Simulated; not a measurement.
Reactions of CH$_{6}$BFSi$_{2}$ (`FB[SiH]1C[SiH2]1`).

Calculated with an electronic-structure code (gas phase, PBE0-D4/def2-TZVP geometries, no zero-point term in ΔE). CCSD(T)/CBS adds triple-zeta CCSD(T) − MP2 to the extrapolated MP2 energy (def2 sets, frozen cores). This one scheme is used for every species, atoms too. For atomizations the MP2-based limit and the directly extrapolated one differ by several kJ/mol either way, and by 10 to 25 for some Ge, Se and Sn compounds, so smaller differences from it don't rank the levels. No spin–orbit coupling; open shells (•) take unrestricted orbitals. Spin–orbit coupling would lower the free atoms: a little for B, C, F, Si. Each species was taken in one conformer, which may not be the lowest.

Q: Order these by ΔE at CCSD(T)/CBS, lowest first. (Best estimate.)
A. `FB[SiH]1C[SiH2]1` + `FC(F)(F)OBCl` → `FBOC(F)(F)F` + `ClB[SiH]1C[SiH2]1`
B. `FB[SiH]1C[SiH2]1` + CH₄ → `CB[SiH]1C[SiH2]1` + H–F
C. `FB[SiH]1C[SiH2]1` → B• + C• + F• + 6 H• + 2 Si•
D. `FB[SiH]1C[SiH2]1` + H₂S → `S[SiH]1C[SiH2]1` + `BF`
E. `FB[SiH]1C[SiH2]1` + NH₃ → `N[SiH]1C[SiH2]1` + `BF`
F. `FB[SiH]1C[SiH2]1` + `CCS` → `CCSBF` + `C1[SiH2][SiH2]1`
G. `FB[SiH]1C[SiH2]1` + H₂O → `OB[SiH]1C[SiH2]1` + H–F

A: F (-93.1 kJ/mol), D (-65.5 kJ/mol), E (-45.5 kJ/mol), A (-26.7 kJ/mol), G (-2.0 kJ/mol), B (+96.0 kJ/mol), C (+3813.8 kJ/mol).

Largest T1 diagnostic: 0.015, for `ClB[SiH]1C[SiH2]1`.

Wall times of runs on species here (2 to 14 atoms): PBE0-D4/def2-TZVP relaxation (17 runs), 0.6 to 63 s each on 2 to 4 threads, plus one NVIDIA H100 GPU for one of the runs; PBE0-D4/def2-TZVP vibrational analysis (13 runs), 0.8 s to 2.7 min each on 2 to 4 threads. They ran on various AMD EPYC, Arm Neoverse and Intel Xeon processors (where recorded). Some hosts and some GPUs were shared with other jobs. The program was a development build.
